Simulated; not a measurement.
A set of 12 reactions (substitution), with CCSD(T)/CBS values in kJ/mol:

```
                                                           reaction     ΔE
                     `FCC(F)CC(F)F` + CH₃OH → `COC(F)F` + `CC(F)CF`   -7.7
                         `CC[SiH2]F` + H₂Te → `F[SiH2]C[TeH]` + CH₄  -29.4
                  `F[SiH2]C(F)[SiH3]` + H₂S → `F[SiH2]C(F)S` + SiH₄   23.4
                  `NC(O)(O)F` + `O[SiH3]` → `NC(O)(F)O[SiH3]` + H₂O    0.1
         `C=C[Te][SiH2]C` + `CB(O)S` → `C=COB(C)S` + `C[SiH2][TeH]`   35.9
             `F/C=C(\F)C(F)(F)F` + CH₃OH → `CO/C(F)=C/F` + `FC(F)F`    6.3
                          `N=C(O)CCO` + `OCCO` → `OCCOCCO` + `N=CO`   58.0
    `C[CH](F)[GaH][NH2]` + `OC(F)F` → `CC(F)OC(F)F` + `[NH2][GaH2]`   15.5
`CNB(C)C` + `F[C]1(S)[NH][AlH]1` → `CS[C]1(F)[NH][AlH]1` + `CB(C)N`  -35.1
           `[NH2][GeH2][CH2]Cl` + H₂Te → `ClC[TeH]` + `[NH2][GeH3]`   33.9
                 `O=[C](S)[SbH2]` + H₂Se → `O=C(S)[SeH]` + `[SbH3]`    9.9
   `C[CH]1[NH][AlH]1` + `NC(N)=O` → `CNC(N)=O` + `[CH2]1[NH][AlH]1`   32.3
```

Computed with an electronic-structure code on PBE0-D4/def2-TZVP structures; ΔE is electronic, products minus reactants. CBS: MP2 limit from def2 TZ/QZ plus the TZ coupled-cluster correction, frozen cores. This one scheme is used for every species. Double bonds are as drawn, so ΔE can hold a change between cis and trans. DFT in def2-TZVPP. B3LYP here is the variant with VWN-RPA as its local correlation; programs differ in this. def2 core potentials past Kr. For Ga, Ge, Sb, Se, Te outer-core shells are correlated without core-valence functions, which leaves a few kJ/mol of doubt a bond. Scalar relativity is left out up to krypton. Each species was taken in one conformer, which may not be the lowest.

(1) Give the mean, mean absolute and largest difference (level minus CCSD(T)/CBS, kJ/mol) for: PBE-D4, r2SCAN-D4, PBE0-D4, ωB97X-V, ωB97M-V, B2PLYP, PBE0, B3LYP, HF/def2-TZVPP, MP2/def2-TZVPP, CCSD/def2-TZVPP, MP2/def2-QZVPP, MP2/CBS(def2), CCSD/CBS(def2). (Estimate.)

The largest T1 diagnostic in the set is 0.017, for `O=[C](S)[SbH2]` (customary mark 0.02).

CCSD(T)/CBS is a level of theory with its own doubt, and the functionals carry their triple-zeta basis error, so these figures describe this set and don't rank the functionals.

## Answers

(1) The program gave:
```json
{"level": "PBE-D4", "mean": "-2.0", "mean absolute": "4.4", "largest": "-9.7"}
{"level": "r2SCAN-D4", "mean": "-2.8", "mean absolute": "5.4", "largest": "-12.2"}
{"level": "PBE0-D4", "mean": "-1.6", "mean absolute": "4.7", "largest": "-11.2"}
{"level": "ωB97X-V", "mean": "-2.8", "mean absolute": "6.0", "largest": "-14.1"}
{"level": "ωB97M-V", "mean": "-1.7", "mean absolute": "4.4", "largest": "-11.3"}
{"level": "B2PLYP", "mean": "-2.4", "mean absolute": "5.0", "largest": "-9.2"}
{"level": "PBE0", "mean": "-1.8", "mean absolute": "5.7", "largest": "-13.3"}
{"level": "B3LYP", "mean": "-3.2", "mean absolute": "7.3", "largest": "-16.5"}
{"level": "HF/def2-TZVPP", "mean": "-5.5", "mean absolute": "11.9", "largest": "-24.5"}
{"level": "MP2/def2-TZVPP", "mean": "-0.3", "mean absolute": "2.9", "largest": "-5.9"}
{"level": "CCSD/def2-TZVPP", "mean": "-0.6", "mean absolute": "4.9", "largest": "9.5"}
{"level": "MP2/def2-QZVPP", "mean": "0.0", "mean absolute": "2.9", "largest": "8.4"}
{"level": "MP2/CBS(def2)", "mean": "0.5", "mean absolute": "3.7", "largest": "10.4"}
{"level": "CCSD/CBS(def2)", "mean": "0.1", "mean absolute": "1.3", "largest": "3.4"}
```

Wall times of runs on species here (3 to 17 atoms): PBE-D4/def2-TZVPP single point (46 runs), 0.2 to 15 s each on 2 to 8 threads, plus one NVIDIA H100 GPU for 4 of the runs; r2SCAN-D4/def2-TZVPP single point (46 runs), 0.45 to 15 s each on 2 to 8 threads, plus one NVIDIA H100 GPU for 4 of the runs; wB97X-V/def2-TZVPP single point (46 runs), 0.45 to 13 s each on 2 to 8 threads, plus one NVIDIA H100 GPU for 4 of the runs; CCSD(T)/def2-QZVPP single point (13 runs), 1.4 s to 9.2 min each on 2 to 4 threads, plus one NVIDIA H100 GPU for 2 of the runs; PBE0-D4/def2-TZVP relaxation (46 runs), 0.6 s to 2.7 min each on 2 to 8 threads, plus one NVIDIA H100 GPU for 6 of the runs; PBE0-D4/def2-TZVP vibrational analysis (33 runs), 0.8 s to 5.2 min each on 2 to 8 threads, plus one NVIDIA H100 GPU for 4 of the runs. They ran on various AMD EPYC, Arm Neoverse and Intel Xeon processors (where recorded). Some hosts and some GPUs were shared, so the times are rough. The program was a development build.
